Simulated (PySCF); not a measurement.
Intended: C₄HCoO₄ (SMILES [O+]#[C-]->[CoH](<-[C-]#[O+])(<-[C-]#[O+])<-[C-]#[O+]), singlet, at a GFN2-xTB geometry (such geometries of metal compounds can be far from the true shape), DF-M062X/def2-SVP run with PySCF.

Here is a job for PySCF.
```python
from pyscf import gto, scf, dft

mol = gto.M(
    atom='''
Co    0.16866841   -0.21594632    0.06853971
O     2.11576714    0.29848456   -2.06833429
C     1.35421924    0.10880843   -1.24378571
O     0.72658796    0.75338840    2.78353125
C     0.50304980    0.38753436    1.72901993
O    -1.56131369    1.99895132   -0.63445186
C    -0.88158165    1.12868977   -0.35823750
O    -1.88689263   -2.27515241   -0.32693741
C    -1.09826619   -1.46809481   -0.17680757
H     1.02823552   -1.31645086    0.41783143
''',
    basis='6-311g**',
    verbose=4,
)

mf = dft.RKS(mol)
mf.xc = 'm062x'
mf = mf.density_fit(auxbasis='def2-universal-jkfit')
mf.kernel()
mf.analyze()
```

Output, abridged:

```
Traceback (most recent call last):
  File "site-packages/pyscf/gto/basis/__init__.py", line 718, in load
  File "site-packages/pyscf/gto/basis/parse_nwchem.py", line 102, in load
pyscf.lib.exceptions.BasisNotFoundError: Basis set not found for Co

During handling of the above exception, another exception occurred:

Traceback (most recent call last):
  File "site-packages/pyscf/gto/basis/__init__.py", line 737, in load
  File "site-packages/basis_set_exchange/api.py", line 246, in get_basis
KeyError: 'Element co (Z=27) not found in basis 6-311g** version 0'

During handling of the above exception, another exception occurred:

Traceback (most recent call last):
  File "input.py", line 3, in <module>
  File "site-packages/pyscf/gto/mole.py", line 119, in M
  File "site-packages/pyscf/gto/mole.py", line 2563, in build
  File "site-packages/pyscf/gto/mole.py", line 458, in format_basis
  File "site-packages/pyscf/gto/mole.py", line 493, in converter
  File "site-packages/pyscf/gto/mole.py", line 486, in load
  File "site-packages/pyscf/gto/basis/__init__.py", line 740, in load
pyscf.lib.exceptions.BasisNotFoundError: Basis set not found for Co in 6-311g**
```

Problem. Find the mistake and give the fix.

Solution. 6-311G** has no functions for one of the elements. The program stops before any SCF cycle: `pyscf.lib.exceptions.BasisNotFoundError: Basis set not found for Co in 6-311g**`. Mend: use a set that covers all elements, such as def2-SVP.
```diff
 ''',
-    basis='6-311g**',
+    basis='def2-svp',
 )
```
The mended run converges to -1835.89517 Eh.
